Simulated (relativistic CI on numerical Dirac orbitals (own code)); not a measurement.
## One change at a time: Og79+

Base calculation: Dirac-Coulomb-Breit CI, orbitals from a KLI potential per configuration, a model potential for QED, unscaled Slater integrals.

CI space (outside the closed core [Ar] 3d10): 4s2 4p6 4d3, 4s2 4p6 4d2 4f, 4s2 4p5 4d4, 4s2 4p5 4d3 4f, 4s 4p6 4d4, 4s 4p6 4d3 4f, 4s2 4p6 4d 4f 5s, 4s2 4p6 4d2 5s, 4s2 4p6 4d2 5p, 4s2 4p5 4d3 5s, 4s2 4p6 4d2 5d, 4s2 4p6 4d2 5f, 4s2 4p6 4d 5s 5p, 4s2 4p6 4d2 5g, 4s2 4p5 4d3 5p, 4s 4p6 4d2 4f 5s, 4s2 4p6 4d2 6s, 4p6 4d4 4f, 4s2 4p6 4d2 6p, 4s2 4p6 4d2 6f, 4s2 4p6 4d2 7s, 4s2 4p6 4d2 7p, 4s2 4p6 4d 4f2, 4s2 4p6 4f3, 4s2 4p5 4d 4f3, 4s 4p6 4d 4f3, 4s2 4p6 4f2 5s, 4s2 4p6 4d 5s2, 4s2 4p6 4f 5s2, 4s2 4p5 4d 4f 5s2, 4s 4p6 4d 4f 5s2, 4s2 4p6 4d 5p2, 4s2 4p6 4f 5p2, 4s2 4p5 4d 4f 5p2, 4s 4p6 4d 4f 5p2, 4s2 4p6 5s 5p2. Double excitations out of closed p, d and f shells are left out; levels of such configurations are missing from the list, as are those of other unlisted configurations, and high levels can miss mixing partners. These lack a partner that the ground configuration has and come out too high: 4s2 4p6 4d2 5p, 4s2 4p5 4d3 5s, 4s2 4p6 4d2 5d, 4s2 4p6 4d2 5f, 4s2 4p6 4d2 5g.

Variants: (1) Breit term removed; (2) only the first 3 configurations. Shifts of the energy above 4s2 4p6 4d3 2D_3/2, in eV, for the lowest level and the first level of each name with at least 55 % of one term (blank where a level changes its place among those of its configuration and J or its character, or is not in the variant):

| Level | Base | Δ(1) | Δ(2) |
| --- | --- | --- | --- |
| 4s2 4p6 4d3 2D_3/2 | 0.000 | 0.000 | 0.000 |
| 4s2 4p6 4d3 4F_5/2 | 200.203 | +3.015 | -0.106 |
| 4s2 4p6 4d3 4F_7/2 | 407.033 | +6.103 | -0.183 |
| 4s2 4p6 4d3 2H_11/2 | 418.221 | +7.072 | +0.112 |
| 4s2 4p6 4d3 2F_7/2 | 424.906 | +6.367 | +0.230 |
| 4s2 4p6 4d2 4f 4I°_9/2 | 588.283 | +5.023 | -5.202 |
| 4s2 4p5 4d4 2K°_15/2 | 755.227 | +9.009 | -5.390 |

At this charge energies of transitions that change n are usually good to better than 1 %, and those within a shell (Δn = 0) to a few per cent.

Ionisation energy from the two ground configurations alone: base 6600.94 eV; Breit term removed 6609.59 eV.

LS names give the leading component of a level, which can be under half, so a name can repeat, a term be missing and a line seem to break the LS rules.

Cost: 3 timed runs behind this took 0.33 to 14 s of wall time each, on one thread of Arm Neoverse V1. The hosts were shared with other jobs.
